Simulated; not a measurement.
Am, configuration [Hg] 5f8 6p5 7s2 (not the ground configuration). All-electron calculation, Dirac Kohn-Sham, PBE, spin-unpolarised, spherical densities, point nucleus; open shells are shared between the two j in proportion to 2j + 1. Program: a radial shooting solver on a logarithmic mesh with Libxc functionals.

Unscreened Slater integrals over Kohn-Sham orbitals (hartree). Large and small components are both included.

integral            value
F0(5f7/2,5f7/2)   0.64571
F2(5f7/2,5f7/2)   0.30683
F4(5f7/2,5f7/2)   0.19640
F6(5f7/2,5f7/2)   0.14287
F0(5f7/2,5f5/2)   0.66092
F2(5f7/2,5f5/2)   0.31537
F4(5f7/2,5f5/2)   0.20221
G2(5f7/2,5f5/2)   0.31495
G4(5f7/2,5f5/2)   0.20201
G6(5f7/2,5f5/2)   0.14707
F0(5f7/2,7s1/2)   0.28075
G3(5f7/2,7s1/2)  0.020952
F0(5f7/2,6p3/2)   0.53903
F2(5f7/2,6p3/2)   0.23889
G2(5f7/2,6p3/2)   0.16869
G4(5f7/2,6p3/2)   0.12121
F0(5f5/2,5f5/2)   0.67691
F2(5f5/2,5f5/2)   0.32472
F4(5f5/2,5f5/2)   0.20863
F0(5f5/2,7s1/2)   0.28227
G3(5f5/2,7s1/2)  0.018575
F0(5f5/2,6p3/2)   0.54778
F2(5f5/2,6p3/2)   0.23941
G2(5f5/2,6p3/2)   0.16392
G4(5f5/2,6p3/2)   0.11866
F0(7s1/2,7s1/2)   0.22267
F0(7s1/2,6p3/2)   0.27526
G1(7s1/2,6p3/2)  0.031380
F0(6p3/2,6p3/2)   0.49157
F2(6p3/2,6p3/2)   0.26715

Timing: the run behind this took 0.4 s on one thread (processor not recorded).
